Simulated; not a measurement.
A nudged elastic band was laid between two geometries of CH₅FO₃Si (11 atoms, charge 0, multiplicity 1).

Theory: RKS PBE-D4/STO-3G.

```yaml
movable_images: 5
climbing_image: yes
spring: 5.0 eV/Å²
optimiser: quadratic models (default)
start_path: IDPP
force_threshold: 0.5 eV/Å
iteration_limit: 60
end_points: relaxed
```

First end point:

```xyz
11
Properties=species:S:1:pos:R:3
O -1.168 -1.205 -0.457
Si -0.238 -0.116 0.480
O 0.607 -0.969 1.721
O -1.007 1.179 1.308
C 0.724 0.706 -0.988
F 0.175 0.049 -2.161
H -0.804 -0.877 -1.402
H 0.635 -1.932 1.344
H -1.234 0.758 2.224
H 0.545 1.806 -1.074
H 1.831 0.544 -0.974
```

Last end point:

```xyz
11
Properties=species:S:1:pos:R:3
O -1.991 -0.303 0.037
Si -0.298 -0.195 0.341
O -0.031 -1.784 0.955
O 0.096 1.039 1.487
C 0.816 0.340 -1.162
F 0.803 -0.546 -2.267
H -2.197 0.591 -0.440
H 0.999 -1.827 1.042
H -0.492 0.792 2.302
H 0.492 1.367 -1.489
H 1.868 0.468 -0.784
```

Which bonds break or form, and what moves?

No bond is made or broken. The dihedral O1–Si2–O3–H8 goes from 22 to 173°.

What energy profile does the band end with?

It converged. The highest image is number 3 of 0 to 6, 38.6 kJ/mol above the first end and 7.3 kJ/mol above the last; the last end lies 31.3 kJ/mol above the first. The threshold of 0.5 eV/Å is loose, so the images may lie well off the minimum-energy path. The order of the stationary point at the top wasn't checked. Limits of this set-up: minimal basis.

```
image  path coordinate (Å)  energy (kJ/mol)  dihedral O1–Si2–O3–H8 (°)
    0                 0.00              0.0                         22
    1                 0.50             11.5                         43
    2                 1.01             30.3                         65
    3                 1.51             38.6                         96
    4                 2.02             38.5                        134
    5                 2.52             33.1                        160
    6                 3.03             31.3                        173
```

What is the geometry of the highest image?


```xyz
11
Properties=species:S:1:pos:R:3:forces:R:3
O -1.703 -0.822 -0.192 -0.01 0.25 -0.14
Si -0.242 -0.131 0.429 -0.03 -0.06 -0.11
O 0.305 -1.314 1.536 0.10 -0.12 0.55
O -0.453 1.278 1.399 -0.11 0.03 -0.09
C 0.813 0.483 -1.072 -0.06 -0.25 -0.36
F 0.526 -0.250 -2.269 0.11 0.23 0.33
H -1.819 -0.299 -1.083 -0.03 -0.14 0.14
H 0.999 -1.909 1.071 -0.02 0.06 -0.32
H -0.842 0.898 2.278 0.01 -0.03 0.00
H 0.569 1.567 -1.228 0.05 0.06 0.00
H 1.913 0.443 -0.848 -0.01 -0.03 0.00
```

Run time: 23 s on 1 thread of Intel(R) Xeon(R) 6975P-C (Granite Rapids), with other jobs on the host, peak memory 0.12 GiB.
